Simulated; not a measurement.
The numbers below are computed, except where a source is named.
All-electron atom: U3+ in [Hg] 5f3 6p5 6f1 (not the ground configuration). Level of theory: Dirac Kohn-Sham, PBE, spin-unpolarised, spherical densities, finite nucleus; open shells fill j = l - 1/2 first; Fermi nuclear charge, rms radius 5.8571 fm (a radial shooting solver on a logarithmic mesh with Libxc functionals).

Radial electron density D(r) = 4 pi r^2 rho(r):

```
   r/bohr * D(r) (the largest magnitude, 178, reaches the edge; | marks zero)
 0.001696 |             *
 0.001991 |               *
 0.002336 |                   *
 0.002764 |                      *
 0.003243 |                          *
 0.003806 |                              *
 0.004502 |                                  *
 0.005283 |                                     *
   0.0062 |                                        *
 0.007276 |                                          *
 0.008607 |                                           *
   0.0101 |                                           *
  0.01185 |                                         *
  0.01391 |                                       *
  0.01645 |                                      *
  0.01931 |                                      *
  0.02266 |                                        *
  0.02659 |                                            *
  0.03145 |                                                 *
  0.03691 |                                                     *
  0.04332 |                                                      *
  0.05124 |                                                   *
  0.06013 |                                               *
  0.07057 |                                            *
  0.08281 |                                            *
  0.09796 |                                                 *
    0.115 |                                                    *
   0.1349 |                                                  *
   0.1583 |                                          *
   0.1873 |                                 *
   0.2198 |                                *
   0.2579 |                                    *
   0.3051 |                                     *
    0.358 |                                *
   0.4201 |                      *
    0.493 |               *
   0.5832 |            *
   0.6844 |           *
   0.8032 |         *
   0.9425 |       *
    1.115 |    *
    1.308 |   *
    1.535 |  *
    1.802 | *
    2.131 |*
    2.501 |*
    2.935 *
    3.472 *
    4.075 *
    4.782 *
    5.611 *
    6.638 *
     7.79 *
    9.141 *
    10.73 *
    12.69 *
```

D(r) has 4 maxima, at r = 0.00882, 0.0423, 0.118, 0.291 bohr, and minima at 0.0181, 0.0740, 0.209 bohr, inside which lie 2.08, 10.87, 30.25 electrons.

The run behind this needed 0.2 s of wall time on one thread of AMD EPYC 7R43. The host was shared with other jobs.
